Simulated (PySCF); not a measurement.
**Radial density of At⁺ (astatine, charge +1)**

UHF, [Xe] 4f14 5d10 6s2 6p4, high-spin 3P determinant. Calculation: PySCF 2.14, in aug-cc-pVDZ-PP with ECP60MDF (5s4p3d, 32 functions); scalar relativity through the core potential. This is the valence pseudo-density: the core potential removes the inner electrons and smooths the orbitals near the nucleus.

```csv
r (bohr),4πr²ρ (e/bohr),4πr²(ρα − ρβ)
0.00918,1.216e-05,0.0000
0.0154,3.232e-05,0.0000
0.0260,7.730e-05,0.0000
0.0437,0.0001499,0.0000
0.0735,0.0003231,0.0000
0.124,0.002178,0.0000
0.208,0.02829,0.0005
0.350,0.7186,0.0123
0.588,12.92,0.1865
0.989,21.47,-0.0329
1.66,6.452,0.8040
2.80,2.002,0.7668
4.71,0.1493,0.0617
7.92,4.099e-05,0.0000
```

Energies and moments cover only the electrons outside the core potential. Spin-orbit coupling is strong in this species (close to jj coupling), so the high-spin LS determinant is a model state, not a physical level.

Q: Where is the radial spin density 4πr²(ρα − ρβ) most negative, and why is it negative at all?

A: Around r = 0.989 bohr, down to -0.0329 e/bohr: exchange with the open shell polarises the paired shells in an unrestricted calculation.
